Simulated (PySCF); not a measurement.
Computed vibrations of LrOCl

LrOCl (singlet). PySCF 2.14.0, RKS PBE0, Lr Stuttgart RSC 1997 with ECP60, O def2-SVP, Cl def2-SVP; non-relativistic Hamiltonian with scalar-relativistic core potentials where named; density fitting; no spin-orbit coupling. Central differences of gradients.

```xyz
3

Lr    0.1535    0.0000   -0.2086
O     1.6014    0.0000    0.9146
Cl   -1.8832    0.0000    1.1450
```

Run from Python with OMP_NUM_THREADS=2. Where DIIS fails, smearing, a level shift and second-order steps follow.
It took 39 s on 2 threads of AMD EPYC 9R45 96-Core Processor (Zen 5), with other jobs on the host.

Task: What are the harmonic wavenumbers and infrared intensities?

Result: Modes are labelled in Cs; negative numbers are unstable modes, those under 60 cm⁻¹ near the noise; a finer grid moves soft modes by up to 10 cm⁻¹.
| cm⁻¹ | km/mol | symmetry |
| --- | --- | --- |
| 159 | 16.6 | a' |
| 327 | 44.4 | a' |
| 838 | 136.4 | a' |

Task: Is this a minimum?

Result: Yes. Ideal gas at 298.15 K and 1 bar: S = 306.2 J/(mol K), Cp = 50.4 J/(mol K), H − H(0 K) = 12.8 kJ/mol (rigid rotor, harmonic modes, spin degeneracy alone).
